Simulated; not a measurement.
Reactions of `B[SiH](B)F`.

Program: an electronic-structure code. Geometries: PBE0-D4/def2-TZVP. ΔE: electronic, gas phase. CCSD(T)/CBS adds triple-zeta CCSD(T) − MP2 to the extrapolated MP2 energy (def2 sets, frozen cores). This one scheme is used for every species. Functionals use def2-TZVPP. def2 core potentials past Kr. For In outer-core shells are correlated without core-valence functions, which leaves a few kJ/mol of doubt a bond. Each species was taken in one conformer, which may not be the lowest. Close contacts that the SMILES don't draw, and that count in the energies: S···B 2.09 Å in `B[SiH](F)[S][InH2]`.

```csv
reaction,CCSD(T)/CBS(def2) (kJ/mol)
`B[SiH](B)F` + `[SH][InH2]` → `B[SiH](F)[S][InH2]` + BH₃,-130
`B[SiH](B)F` + NH₃ → `BN` + `B[SiH2]F`,-163
`B[SiH](B)F` + `O[SiH](O)[SiH3]` → `BO[SiH](O)[SiH3]` + `B[SiH2]F`,?
`B[SiH](B)F` + `N=C(O)[SiH3]` → `B/N=C(/O)[SiH3]` + `B[SiH2]F`,-127
`B[SiH](B)F` + `CB(N)N` → `BNB(C)N` + `B[SiH2]F`,-152
`B[SiH](B)F` + `C=C=N` → `BN=C=C` + `B[SiH2]F`,-142
`B[SiH](B)F` + `CN[SiH2]F` → `BN(C)[SiH2]F` + `B[SiH2]F`,?
`B[SiH](B)F` + ethylene → `B[SiH](F)C=C` + BH₃,-20
`B[SiH](B)F` + `CNCN` → `BN(C)CN` + `B[SiH2]F`,?
`B[SiH](B)F` + `Cl[SiH]1N[SiH2]1` → `BN1[SiH2][SiH]1Cl` + `B[SiH2]F`,-135
```

Problem. Fill in the missing values. (An estimate is asked.)

Solution. The calculation gave: `B[SiH](B)F` + `O[SiH](O)[SiH3]` → `BO[SiH](O)[SiH3]` + `B[SiH2]F`: -156.5 kJ/mol; `B[SiH](B)F` + `CN[SiH2]F` → `BN(C)[SiH2]F` + `B[SiH2]F`: -156.5 kJ/mol; `B[SiH](B)F` + `CNCN` → `BN(C)CN` + `B[SiH2]F`: -176.4 kJ/mol.

Largest T1 diagnostic: 0.017, for `BN=C=C`.

Wall-clock times of runs on species here (4 to 14 atoms): PBE0-D4/def2-TZVPP single point (23 runs), 0.45 to 19 s each on 2 to 4 threads; PBE0-D4/def2-TZVP vibrational analysis (19 runs), 3.5 s to 7 min each on 2 to 4 threads, plus one NVIDIA H100 GPU for one of the runs. They ran on various AMD EPYC, Arm Neoverse and Intel Xeon processors (where recorded). Some hosts and some GPUs were shared, and the program was a development build.
